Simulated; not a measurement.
Results of a calculation; reference values are marked as such.
The copernicium ion Cn15+, 97 electrons, occupied as [Hg] 5f(5/2: 5, 7/2: 8) 6p(1/2: 2, 3/2: 2) (not the ground configuration). Level of theory: Dirac Kohn-Sham, BLYP, spin-unpolarised, spherical densities, finite nucleus; Fermi nuclear charge, rms radius 6.07 fm (estimated from 0.836 A^(1/3) + 0.57 fm) (a radial shooting solver on a logarithmic mesh with Libxc functionals).

Unscreened Slater integrals over Kohn-Sham orbitals (eV). Large and small components are both included.

integral,value
"F0(6p3/2,6p3/2)",22.449
"F2(6p3/2,6p3/2)",12.413
"F0(6p3/2,5f7/2)",26.086
"F2(6p3/2,5f7/2)",10.700
"G2(6p3/2,5f7/2)",4.4946
"G4(6p3/2,5f7/2)",3.7949
"F0(6p3/2,5f5/2)",26.198
"F2(6p3/2,5f5/2)",10.561
"G2(6p3/2,5f5/2)",4.2556
"G4(6p3/2,5f5/2)",3.6280
"F0(6p3/2,6p1/2)",23.999
"G2(6p3/2,6p1/2)",11.288
"F0(5f7/2,5f7/2)",35.639
"F2(5f7/2,5f7/2)",18.372
"F4(5f7/2,5f7/2)",12.353
"F6(5f7/2,5f7/2)",9.2252
"F0(5f7/2,5f5/2)",35.985
"F2(5f7/2,5f5/2)",18.528
"F4(5f7/2,5f5/2)",12.454
"G2(5f7/2,5f5/2)",18.466
"G4(5f7/2,5f5/2)",12.419
"G6(5f7/2,5f5/2)",9.2754
"F0(5f7/2,6p1/2)",29.321
"G4(5f7/2,6p1/2)",6.3026
"F0(5f5/2,5f5/2)",36.344
"F2(5f5/2,5f5/2)",18.705
"F4(5f5/2,5f5/2)",12.575
"F0(5f5/2,6p1/2)",29.482
"G2(5f5/2,6p1/2)",7.7609
"F0(6p1/2,6p1/2)",26.206

The calculation behind this took 0.26 s on one thread (processor not recorded).
